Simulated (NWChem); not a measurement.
```tsv
	SMILES	formula	geometry optimised at
A	CO[Si@H](O)Cl	CH5ClO2Si	PBE-D3(BJ)/def2-SVP
B	F[Si@H]1CCO1	C2H5FOSi	PBE0/def2-SVP
C	C/C(=C\F)Cl	C3H4ClF	PBE0/def2-SVP
D	C(F)([SiH](Cl)Cl)F	CH2Cl2F2Si	PBE0/def2-SVP
```

### Question
Rank by solvation free energy in water, lowest first, as NWChem gives it at PBE/def2-SVP with SMD on gas-phase geometries. Flexible species stand in one conformer each, which need not be the lowest.

### Answer
A (-3.8 kcal/mol), B (-1.9 kcal/mol), D (0.4 kcal/mol), C (1.3 kcal/mol)
